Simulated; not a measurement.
The numbers below are computed, except where a source is named.
Fm2+, configuration [Rn] 5f11 6f1 (not the ground configuration). Level of theory: scalar-relativistic Kohn-Sham, r2SCAN, spin-unpolarised, spherical densities, finite nucleus; meta-GGA in the generalised Kohn-Sham scheme; Fermi nuclear charge, rms radius 5.89 fm (estimated from 0.836 A^(1/3) + 0.57 fm) (a radial shooting solver on a logarithmic mesh with Libxc functionals).

Local quantities along the radius. ELF = 1/(1 + alpha^2) is the electron localisation function; alpha = (tau - tau_W)/tau_unif compares the Pauli kinetic energy density with that of the uniform gas; -r V(r) is the screened charge that the Kohn-Sham potential presents (atomic units); 4 pi r^2 rho is in e/bohr; s = |grad rho|/(2 (3 pi^2)^(1/3) rho^(4/3)) is the reduced gradient. tau is taken from the large components.

r (bohr),ELF,alpha,-r V(r),4 pi r^2 rho,s
0.0005933,1.000,0.01523,99.63,18.26,1.231
0.0007019,1.000,0.01640,99.55,22.57,1.126
0.0008303,1.000,0.01782,99.45,27.76,1.035
0.0009821,1.000,0.01954,99.34,33.96,0.9559
0.001162,1.000,0.02168,99.20,41.28,0.8885
0.001374,0.999,0.02436,99.04,49.81,0.8318
0.001626,0.999,0.02777,98.85,59.60,0.7850
0.001908,0.999,0.03196,98.64,70.06,0.7491
0.002257,0.999,0.03775,98.38,82.12,0.7200
0.00267,0.998,0.04558,98.08,94.98,0.6995
0.003158,0.997,0.05646,97.72,108.1,0.6871
0.003736,0.995,0.07198,97.31,120.9,0.6829
0.004419,0.991,0.09483,96.83,132.4,0.6866
0.005228,0.984,0.1295,96.27,141.6,0.6980
0.006184,0.967,0.1838,95.64,147.3,0.7161
0.007315,0.932,0.2709,94.90,148.9,0.7381
0.008654,0.855,0.4117,94.05,146.4,0.7576
0.01024,0.715,0.6320,93.03,140.5,0.7617
0.01211,0.531,0.9391,91.83,133.7,0.7293
0.01432,0.386,1.260,90.52,129.3,0.6399
0.01695,0.335,1.409,89.11,130.9,0.5009
0.02004,0.384,1.266,87.45,141.2,0.3655
0.02371,0.515,0.9706,85.65,159.7,0.2912
0.02783,0.652,0.7311,83.72,180.4,0.2876
0.03292,0.736,0.5981,81.42,197.3,0.3324
0.03894,0.739,0.5947,78.85,201.4,0.4008
0.04606,0.644,0.7437,76.00,190.1,0.4628
0.05449,0.468,1.067,72.83,171.2,0.4673
0.06446,0.352,1.357,69.39,159.8,0.3645
0.07625,0.406,1.210,65.82,166.8,0.2297
0.09019,0.579,0.8523,62.08,186.6,0.2019
0.1067,0.695,0.6630,58.03,197.5,0.2766
0.1262,0.660,0.7172,53.69,182.0,0.3870
0.1493,0.461,1.081,49.11,148.8,0.4414
0.1766,0.318,1.465,44.40,127.2,0.3127
0.2089,0.443,1.121,40.08,133.3,0.1602
0.2471,0.657,0.7233,35.67,147.2,0.2001
0.2924,0.711,0.6375,31.30,137.5,0.3414
0.3458,0.584,0.8448,27.09,101.8,0.4990
0.4058,0.349,1.365,23.31,68.46,0.5335
0.4801,0.319,1.461,19.73,53.20,0.3326
0.5679,0.544,0.9149,16.76,52.03,0.2447
0.6718,0.640,0.7495,13.80,48.80,0.3345
0.7947,0.564,0.8790,11.10,39.18,0.4406
0.9401,0.459,1.085,8.873,28.68,0.4912
1.112,0.446,1.116,7.157,20.97,0.5010
1.315,0.508,0.9844,5.872,15.30,0.5578
1.556,0.543,0.9167,4.915,10.26,0.7163
1.841,0.482,1.037,4.187,5.857,1.006
2.178,0.304,1.512,3.524,2.725,1.498
2.576,0.088,3.210,3.042,1.020,2.289
3.047,0.007,11.65,2.905,0.3443,2.952
3.605,0.002,24.32,2.736,0.1762,1.537
4.264,0.004,15.72,2.772,0.1789,0.4701
5.044,0.008,11.36,2.645,0.2023,0.5898
5.919,0.010,10.16,2.637,0.1986,0.9704
7.002,0.009,10.74,2.607,0.1540,1.601
8.283,0.005,13.99,2.517,0.08755,2.684
9.798,0.002,23.40,2.385,0.03422,4.771
11.59,0.000,52.17,2.244,0.008690,9.324
13.71,0.000,160.6,2.123,0.001360,20.67
16.22,0.000,708.8,2.047,0.0001240,53.56

On this mesh the ELF has minima near r = 0.017, 0.064, 0.18, 0.48, 1.1 bohr, which separate the shells, and maxima near 0.039 (0.74), 0.11 (0.69), 0.29 (0.71), 0.67 (0.64), 1.6 (0.54).

Cost: the calculation behind this took 0.24 s of wall time on one thread (processor not recorded).
